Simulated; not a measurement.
Reactions of ClH₆NSi₂ (`N[SiH2][SiH2]Cl`).

Isolated molecules relaxed with PBE0-D4/def2-TZVP; ΔE leaves out vibrations. CCSD(T)/CBS adds triple-zeta CCSD(T) − MP2 to the extrapolated MP2 energy (def2 sets, frozen cores). This one scheme is used for every species. DFT in def2-TZVPP. For Ge outer-core shells are correlated without core-valence functions, which leaves a few kJ/mol of doubt a bond. Scalar relativity is left out up to krypton. One conformer a species, not always the lowest.

| reaction | ωB97M-V (kJ/mol) | MP2/CBS(def2) (kJ/mol) | CCSD(T)/CBS(def2) (kJ/mol) |
| --- | --- | --- | --- |
| `N[SiH2][SiH2]Cl` + ethanol → `CCO[SiH2]N` + `[SiH3]Cl` | -120 | -124 | -116 |
| `N[SiH2][SiH2]Cl` + `C[NH][GeH2][Cl]` → `C[N]([SiH2]Cl)[GeH2][Cl]` + `N[SiH3]` | -75 | -83 | -74 |
| `N[SiH2][SiH2]Cl` + ethylene → `C=C[SiH2][SiH2]Cl` + NH₃ | 41 | 38 | 38 |
| `N[SiH2][SiH2]Cl` + `[OH][GeH2][F]` → `[OH][GeH]([F])[SiH2]Cl` + `N[SiH3]` | -12 | -11 | -10 |

Largest T1 diagnostic: 0.012, for `[OH][GeH]([F])[SiH2]Cl`.

Wall times of runs on species here: PBE0-D4/def2-TZVP vibrational analysis (9 runs), 7.5 s to 3.5 min each. They ran on 2 to 4 threads of various AMD EPYC, Arm Neoverse and Intel Xeon processors (where recorded). Some shared hosts; development build.
